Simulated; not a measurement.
Reactions of C$_{3}$H$_{7}$B$_{2}$F (`C=CBB(C)F`).

Computed with an electronic-structure code on PBE0-D4/def2-TZVP structures; ΔE is electronic, products minus reactants. CCSD(T)/CBS adds triple-zeta CCSD(T) − MP2 to the extrapolated MP2 energy (def2 sets, frozen cores). This one scheme is used for every species. Functionals use def2-TZVPP. def2 core potentials past Kr. For I, Se outer-core shells are correlated without core-valence functions, which leaves a few kJ/mol of doubt a bond. Scalar relativity is left out up to krypton. One conformer a species, not always the lowest. Close contacts that the SMILES don't draw, and that count in the energies: Al···F 2.01 Å in `CB(F)[NH][AlH2]`.

```json
{"reaction": "`C=CBB(C)F` + CH₄ → `CBB(C)F` + ethylene", "r2SCAN-D4 (eV)": "0.29", "CCSD(T)/CBS(def2) (eV)": "0.28"}
{"reaction": "`C=CBB(C)F` + H₂Se → `C=CB[SeH]` + `CBF`", "r2SCAN-D4 (eV)": "-1.25", "CCSD(T)/CBS(def2) (eV)": "-1.24"}
{"reaction": "`C=CBB(C)F` + acetylene → `BC=C` + `C#CB(C)F`", "r2SCAN-D4 (eV)": "-0.81", "CCSD(T)/CBS(def2) (eV)": "-0.77"}
{"reaction": "`C=CBB(C)F` + `[NH2][AlH2]` → `CB(F)[NH][AlH2]` + `BC=C`", "r2SCAN-D4 (eV)": "-1.53", "CCSD(T)/CBS(def2) (eV)": "-1.53"}
{"reaction": "`C=CBB(C)F` + ethanol → `CCOB(C)F` + `BC=C`", "r2SCAN-D4 (eV)": "-1.85", "CCSD(T)/CBS(def2) (eV)": "-1.85"}
{"reaction": "`C=CBB(C)F` + `BBC=N` → `CB(F)BC=N` + `BBC=C`", "r2SCAN-D4 (eV)": "0.02", "CCSD(T)/CBS(def2) (eV)": "0.01"}
{"reaction": "`C=CBB(C)F` + `F[Si](F)(F)S` → `C=CS[Si](F)(F)F` + `BB(C)F`", "r2SCAN-D4 (eV)": "0.70", "CCSD(T)/CBS(def2) (eV)": "0.71"}
{"reaction": "`C=CBB(C)F` → `BBC(F)C=C`", "r2SCAN-D4 (eV)": "2.83", "CCSD(T)/CBS(def2) (eV)": "2.91"}
{"reaction": "`C=CBB(C)F` + `BN=C` → `BBC=C` + `C=NB(C)F`", "r2SCAN-D4 (eV)": "0.24", "CCSD(T)/CBS(def2) (eV)": "0.22"}
{"reaction": "`C=CBB(C)F` + HI → `C=CBI` + `CBF`", "r2SCAN-D4 (eV)": "-1.12", "CCSD(T)/CBS(def2) (eV)": "-1.15"}
```

Largest T1 diagnostic: 0.016, for `BN=C`.

Wall times of runs on species here (2 to 14 atoms): PBE0-D4/def2-TZVPP single point (25 runs), 0.25 to 4.2 s each on 2 to 4 threads, plus one NVIDIA H100 GPU for 2 of the runs; PBE0-D4/def2-TZVP vibrational analysis (19 runs), 1.7 s to 2.7 min each on 2 to 4 threads. They ran on various AMD EPYC, Arm Neoverse and Intel Xeon processors (where recorded). Some hosts and some GPUs were shared with other jobs. The program was a development build.
